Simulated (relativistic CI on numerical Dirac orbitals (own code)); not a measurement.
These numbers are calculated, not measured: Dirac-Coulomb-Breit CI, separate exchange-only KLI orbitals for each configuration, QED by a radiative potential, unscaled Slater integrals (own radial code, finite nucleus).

The strongest absorption lines from the ground level of an ion, among the configurations computed and to levels below about 179 eV (vacuum wavelength in Å, gf): 69.304 (0.025), 69.766 (3.3), 70.157 (4.7), 70.456 (0.27), 79.620 (0.028), 82.562 (0.033), 91.244 (0.46).

Question: Which ion is it?
A. Es²⁷⁺
B. Bk²⁵⁺
C. Bk²³⁺
D. Bk²⁷⁺

Answer: B. Bk²⁵⁺ has 72 electrons and the ground level 5s²5p⁶5d⁴ ³P0; the strongest line goes to 5s²5p⁶5d³5f ³D°1. The pattern of lines fixes the number of electrons, and along that sequence the line energies rise steadily with the charge (about as its square where n changes within one kind of shell, about linearly where n is kept but much faster in heavy ions where fine structure, which grows about as Z⁴, sets the gap, and irregularly where shells cross), which fixes Z. Configurations outside the model, such as inner-shell arrays, can give stronger lines. At this charge energies of transitions that change n are usually good to better than 1 %, and those within a shell (Δn = 0) to a few per cent. Terms inside the open d or f shell come out 10 to 20 % too wide with unscaled integrals.

LS names give the leading component of a level, which can be under half, so a name can repeat, a term be missing and a line seem to break the LS rules.

Time and hardware: the calculation behind this took 3.2 s on one thread of AMD EPYC 7R43 (Zen 3). The host was shared with other jobs, which can slow a run.
